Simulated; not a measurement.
Reactions of BFH₄SSi (`B[SiH](F)S`).

Calculated with an electronic-structure code (gas phase, PBE0-D4/def2-TZVP geometries, no zero-point term in ΔE). CBS: MP2 limit from def2 TZ/QZ plus the TZ coupled-cluster correction, frozen cores. This one scheme is used for every species. Functionals use def2-TZVPP. B3LYP here is the variant with VWN-RPA as its local correlation; programs differ in this. Elements past krypton have def2 core potentials. For Ge, I, Se outer-core shells are correlated without core-valence functions, which leaves a few kJ/mol of doubt a bond. Scalar relativity is left out up to krypton. One conformer a species, not always the lowest. Close contacts that the SMILES don't draw, and that count in the energies: S···B 2.08 Å in `B[SiH](F)S`; Se···B 2.25 Å in `B[SiH](F)[SeH]`.

| reaction | B3LYP-D4 (kJ/mol) | ωB97X-V (kJ/mol) | PBE-D4 (kJ/mol) | r2SCAN-D4 (kJ/mol) | CCSD(T)/CBS(def2) (kJ/mol) |
| --- | --- | --- | --- | --- | --- |
| `B[SiH](F)S` + CH₃OH → `CO[SiH](F)S` + BH₃ | -124 | -124 | -73 | -104 | -125 |
| `B[SiH](F)S` + H₂ → `B[SiH2]F` + H₂S | 53 | 50 | 89 | 77 | 54 |
| `B[SiH](F)S` + `CO[SiH](F)SC` → `CS[SiH](F)S` + `B[SiH](F)OC` | 14 | 12 | 43 | 33 | 13 |
| `B[SiH](F)S` + `[AlH2][SeH]` → `B[SiH](F)[SeH]` + `[AlH2][SH]` | -4 | -2 | -2 | -2 | -4 |
| `B[SiH](F)S` + `[NH2][GeH2][F]` → `B[SiH](N)F` + `[F][GeH2][SH]` | -28 | -26 | 4 | -9 | -25 |
| `B[SiH](F)S` + `C[SiH](Cl)I` → `B[SiH](C)S` + `F[SiH](Cl)I` | 18 | 17 | 45 | 33 | 17 |
| `B[SiH](F)S` + `C=CC1=CC1` → `B[SiH](F)C=C` + `SC1=CC1` | 99 | 96 | 128 | 118 | 100 |

Largest T1 diagnostic: 0.013, for `B[SiH](F)S`.

Wall-clock times of runs on species here (2 to 13 atoms): PBE-D4/def2-TZVPP single point (22 runs), 0.1 to 7 s each on 2 to 4 threads, plus one NVIDIA H100 GPU for one of the runs; PBE0-D4/def2-TZVP vibrational analysis (19 runs), 0.15 s to 5.8 min each on 2 to 4 threads. They ran on various AMD EPYC, Arm Neoverse and Intel Xeon processors (where recorded). Some hosts and some GPUs were shared with other jobs. The program was a development build.
